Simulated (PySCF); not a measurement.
Members of one series of related molecules.

All values: CAM-B3LYP/def2-SVPD (PySCF) at PBE0-D3(BJ)/def2-SVP geometries, gas phase, one conformer each. Core orbitals are frozen in the response; Δα² is half the sum of the squared differences of the principal polarisabilities. Dipoles and anisotropies that the point group forbids are given as zero.

Task: Rank by vertical ionisation energy (ΔSCF), highest first.
A. `C[Si](C)(C)OC1=CC=CO1`
B. `c1cc(-c2ccco2)oc1`
C. `FC(F)Oc1ccco1`
D. `Bc1ccco1`
E. `CC(C)(C)c1ccco1`
F. `CC(=O)OC1=CC=CO1`

Result: D (9.29 eV), C (8.68 eV), F (8.51 eV), E (8.31 eV), A (7.77 eV), B (7.62 eV).

Task: Rank by polarisability anisotropy Δα, highest first.
A. `ClB(Cl)c1ccco1`
B. `[H]/[N:1]=[CH:2]\[c:3]1[cH:4][cH:5][cH:6][o:7]1` with N1–C2–C3–C4 0°
C. `[O:1]=[S:2](=[O:3])([OH:4])[c:5]1[cH:6][cH:7][cH:8][o:9]1` with O1–S2–O4–H -15°, O1–S2–C5–C6 -134°
D. `CN(C)c1ccco1`
E. `[CH3:1][CH2:2][O:3][c:4]1[cH:5][cH:6][cH:7][o:8]1` with C1–C2–O3–C4 73°, C2–O3–C4–C5 -163°
F. `[CH3:1][C:2](=[O:3])[O:4][c:5]1[cH:6][cH:7][cH:8][o:9]1` with C1–C2–O4–C5 179°, C2–O4–C5–C6 0°

Result: A (8.76 Å³), B (7.62 Å³), F (7.07 Å³), D (6.14 Å³), C (5.33 Å³), E (4.88 Å³).

Task: Rank by HOMO energy, lowest first.
A. `CC(=O)Oc1ccco1`
B. `[H]/N=C\C1=CC=CO1`
C. `C[Si](C)(C)Oc1ccco1`
D. `O=S(=O)(O)c1ccco1`
E. `ClB(Cl)c1ccco1`
F. `CN(C)c1ccco1`

Result: D (-9.02 eV), E (-8.59 eV), B (-8.15 eV), A (-7.73 eV), C (-7.06 eV), F (-6.52 eV).

All values together:

```json
{"SMILES": "Bc1ccco1", "formula": "C4H5BO", "μ (D)": "2.30", "HOMO (eV)": "-8.48", "LUMO (eV)": "-0.90", "α (Å³)": "9.83", "Δα (Å³)": "6.85", "electrons": "42", "α per electron (Å³)": "0.234", "ΔSCF removal energy (eV)": "9.29"}
{"SMILES": "c1coc(-c2ccco2)c1", "formula": "C8H6O2", "μ (D)": "0.00", "HOMO (eV)": "-6.99", "LUMO (eV)": "0.17", "α (Å³)": "15.23", "Δα (Å³)": "12.74", "electrons": "70", "α per electron (Å³)": "0.218", "ΔSCF removal energy (eV)": "7.62"}
{"SMILES": "CC(=O)Oc1ccco1", "formula": "C6H6O3", "μ (D)": "1.25", "HOMO (eV)": "-7.73", "LUMO (eV)": "0.62", "α (Å³)": "11.74", "Δα (Å³)": "7.07", "electrons": "66", "α per electron (Å³)": "0.178", "ΔSCF removal energy (eV)": "8.51"}
{"SMILES": "O=S(=O)(O)c1ccco1", "formula": "C4H4O4S", "μ (D)": "4.69", "HOMO (eV)": "-9.02", "LUMO (eV)": "-0.23", "α (Å³)": "11.52", "Δα (Å³)": "5.33", "electrons": "76", "α per electron (Å³)": "0.152", "ΔSCF removal energy (eV)": "9.76"}
{"SMILES": "CCOc1ccco1", "formula": "C6H8O2", "μ (D)": "1.22", "HOMO (eV)": "-7.13", "LUMO (eV)": "1.34", "α (Å³)": "11.38", "Δα (Å³)": "4.88", "electrons": "60", "α per electron (Å³)": "0.190", "ΔSCF removal energy (eV)": "7.90"}
{"SMILES": "CN(C)c1ccco1", "formula": "C6H9NO", "μ (D)": "1.44", "HOMO (eV)": "-6.52", "LUMO (eV)": "1.26", "α (Å³)": "12.39", "Δα (Å³)": "6.14", "electrons": "60", "α per electron (Å³)": "0.207", "ΔSCF removal energy (eV)": "7.19"}
{"SMILES": "CC(C)(C)c1ccco1", "formula": "C8H12O", "μ (D)": "0.50", "HOMO (eV)": "-7.62", "LUMO (eV)": "1.30", "α (Å³)": "14.17", "Δα (Å³)": "4.65", "electrons": "68", "α per electron (Å³)": "0.208", "ΔSCF removal energy (eV)": "8.31"}
{"SMILES": "FC(F)Oc1ccco1", "formula": "C5H4F2O2", "μ (D)": "2.52", "HOMO (eV)": "-7.85", "LUMO (eV)": "1.17", "α (Å³)": "9.73", "Δα (Å³)": "4.80", "electrons": "68", "α per electron (Å³)": "0.143", "ΔSCF removal energy (eV)": "8.68"}
{"SMILES": "ClB(Cl)c1ccco1", "formula": "C4H3BCl2O", "μ (D)": "3.06", "HOMO (eV)": "-8.59", "LUMO (eV)": "-1.04", "α (Å³)": "13.67", "Δα (Å³)": "8.76", "electrons": "74", "α per electron (Å³)": "0.185", "ΔSCF removal energy (eV)": "9.29"}
{"SMILES": "[H]/N=C\\c1ccco1", "formula": "C5H5NO", "μ (D)": "3.32", "HOMO (eV)": "-8.15", "LUMO (eV)": "-0.41", "α (Å³)": "10.38", "Δα (Å³)": "7.62", "electrons": "50", "α per electron (Å³)": "0.208", "ΔSCF removal energy (eV)": "8.93"}
{"SMILES": "C[Si](C)(C)Oc1ccco1", "formula": "C7H12O2Si", "μ (D)": "1.32", "HOMO (eV)": "-7.06", "LUMO (eV)": "1.05", "α (Å³)": "16.59", "Δα (Å³)": "5.37", "electrons": "84", "α per electron (Å³)": "0.197", "ΔSCF removal energy (eV)": "7.77"}
{"SMILES": "c1coc(N2CCCC2)c1", "formula": "C8H11NO", "μ (D)": "2.16", "HOMO (eV)": "-6.22", "LUMO (eV)": "1.20", "α (Å³)": "15.42", "Δα (Å³)": "7.98", "electrons": "74", "α per electron (Å³)": "0.208", "ΔSCF removal energy (eV)": "6.81"}
```

Conformers: `[cH:1]1[cH:2][o:3][c:4](-[c:5]2[cH:6][cH:7][cH:8][o:9]2)[cH:10]1` with O3–C4–C5–C6 0°; `[CH3:1][C:2](=[O:3])[O:4][c:5]1[cH:6][cH:7][cH:8][o:9]1` with C1–C2–O4–C5 179°, C2–O4–C5–C6 0°; `[O:1]=[S:2](=[O:3])([OH:4])[c:5]1[cH:6][cH:7][cH:8][o:9]1` with O1–S2–O4–H -15°, O1–S2–C5–C6 -134°; `[CH3:1][CH2:2][O:3][c:4]1[cH:5][cH:6][cH:7][o:8]1` with C1–C2–O3–C4 73°, C2–O3–C4–C5 -163°; `[F:1][CH:2]([F:3])[O:4][c:5]1[cH:6][cH:7][cH:8][o:9]1` with F1–C2–O4–C5 -79°, C2–O4–C5–C6 -179°; `[H]/[N:1]=[CH:2]\[c:3]1[cH:4][cH:5][cH:6][o:7]1` with N1–C2–C3–C4 0°; `[CH3:1][Si:2]([CH3:3])([CH3:4])[O:5][c:6]1[cH:7][cH:8][cH:9][o:10]1` with Si2–O5–C6–C7 -178°; `[cH:1]1[cH:2][o:3][c:4]([N:5]2[CH2:6][CH2:7][CH2:8][CH2:9]2)[cH:10]1` with O3–C4–N5–C6 2°, C4–N5–C6–C7 -170°, N5–C6–C7–C8 -33°, C6–C7–C8–C9 38°, C7–C8–C9–N5 -27°.

Task: By how much does the ΔSCF value exceed −ε(HOMO) over the species that have both?

Result: By 0.59 to 0.83 eV, 0.73 eV on average, over 12 species.

Time and hardware: 12 timed runs behind this (TDDFT CAM-B3LYP/def2-SVPD; inputs of 11 to 22 atoms) needed 70 s to 4.1 min of wall time each (median 1.7 min), on one thread of Arm Neoverse V2 (where recorded). Some hosts were shared, so the times are rough.
